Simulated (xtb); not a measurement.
xtb input:

```bash
xtb mol.xyz --gfn 2 --sp --chrg 0 --uhf 0
```
mol.xyz:
```
5

F      0.49065338     0.33242826    -1.27118149
H      0.09685260     0.12889191    -0.43710122
O     -0.50155706    -0.26962010     1.09288252
H     -0.39575297    -1.19933885     1.32351234
H     -0.10452356     0.23555345     1.81116217
```

Q: What final total energy does it print?

A: -10.30898 Eh (GFN2-xTB).
